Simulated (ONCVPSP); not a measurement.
berkelium (Bk), ONCV: configuration errors across variants

Bk (Z = 97), optimised norm-conserving Vanderbilt (ONCV), made with ONCVPSP 4.0.1 (Wu-Cohen, scalar-relativistic). Core [Xe] 4f14 5d10, reference 5f9 6s2 6p6 (charge +2). Waves: 6s: rc 1.40 bohr, ncon 5, nbas 8, qcut 3.8 1/bohr, 3 projectors, debl 3 Ha; 6p: rc 2.10 bohr, ncon 4, nbas 7, qcut 6.5 1/bohr, 3 projectors, debl 2.9 Ha; d scattering state at 0.07 Ha: rc 1.75 bohr, ncon 4, nbas 7, qcut 4.9 1/bohr, 2 projectors, debl 0.6 Ha; 5f: rc 1.15 bohr, ncon 4, nbas 7, qcut 9.8 1/bohr, 2 projectors, debl 1.8 Ha. Local part: polynomial inside 1.15 bohr (lpopt 5, dvloc0 -1 Ha). Core correction: polynomial model core, fcfact 0.7.

In the d channel the program set the typed energies aside and used 0.050, 0.650 Ha.

All-electron excitation energies from the reference (eV): (1) 5f9 6s2 6p6 7s2 -18.573; (2) 5f9 6s2 6p6 7s1 -12.046; (3) 5f8 6s2 6p6 24.622; (4) 5f9 6s2 6p6 6d1 -9.346.

3 further variants failed, have other tests or another functional or relativity, and are left out.

A true bound ghost makes a file unfit for plane-wave use even where its test errors are small: the radial tests pick states by their node count and pass the ghost by.

Errors AE − PS in meV (a dash: test not solved or not reliable):

```csv
change,(1),(2),(3),(4),bound ghosts,GHOST(+) flags above zero
base,+14,+8.6,+21,+1.4,s,"s, p, d"
p: qcut 6.9,+14,+8.6,+18,+1.6,s,"s, p, d"
"local potential polynomial inside 0.90 bohr (lpopt 2, dvloc0 1 Ha)",+13,+8.5,+21,+1.2,s,"s, p, d"
"local potential polynomial inside 1.15 bohr (lpopt 5, dvloc0 1.5 Ha)",+13,+8.5,+21,+1.1,s,"s, p, d"
d: qcut 2.9,+14,+8.6,+21,+1.4,s,"s, p, d"
```

Problem. Give the same row for: core correction polynomial model core, fcfact 0.34.

Solution. +14, +8.6, +22, +1.5; bound ghosts: s; GHOST(+) flags above zero: s, p, d.

Timing: 6 timed runs behind this took 12 to 15 s of wall time each (median 13 s), on one thread (processor not recorded).
